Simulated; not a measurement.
`BN(C)BC` + `BO` → `CBBO` + `BNC`  (formal exchange of groups at a B–N bond)

Program: an electronic-structure code. Geometries: PBE0-D4/def2-TZVP. ΔE: electronic, gas phase. CBS: MP2 limit from def2 TZ/QZ plus the TZ coupled-cluster correction, frozen cores. This one scheme is used for every species. DFT in def2-TZVPP. B3LYP here is the variant with VWN-RPA as its local correlation; programs differ in this. Each species was taken in one conformer, which may not be the lowest.

```tsv
level	ΔE (kcal/mol)
B3LYP-D4	29.3
HF/def2-TZVPP	30.6
SCS-MP2/def2-TZVPP	32.2
HF/CBS(def2)	30.7
```

Problem. What does CCSD(T)/CBS give? (An estimate is asked.)

Solution. The program gave: +30.6 kcal/mol. The listed levels differ from it by -1.3, 0.0, 1.6, 0.1 kcal/mol.

Largest T1 diagnostic among the species: 0.014.

The D4 term adds +1.6 kcal/mol with B3LYP and +0.9 kcal/mol with PBE0; it sums over pairs of atoms, weighted by their polarisabilities, and B3LYP, whose exchange is more repulsive, gets the larger term. From PBE to PBE0 (25 % exact exchange), in def2-TZVPP and without D4, ΔE moves by +1.5 kcal/mol.

CCSD(T)/CBS has its own doubt, a few kJ/mol and more with outer-core shells, so smaller differences from it don't rank the levels.

Wall-clock times of runs on species here (5 to 14 atoms): PBE0-D4/def2-TZVPP single point (4 runs), 0.65 to 3.1 s each; CCSD(T)/def2-TZVPP single point (4 runs), 2.5 s to 3.3 min each. They ran on 2 to 4 threads of Arm Neoverse V1 or Arm Neoverse V2 (where recorded). Some hosts were shared, and the program was a development build.
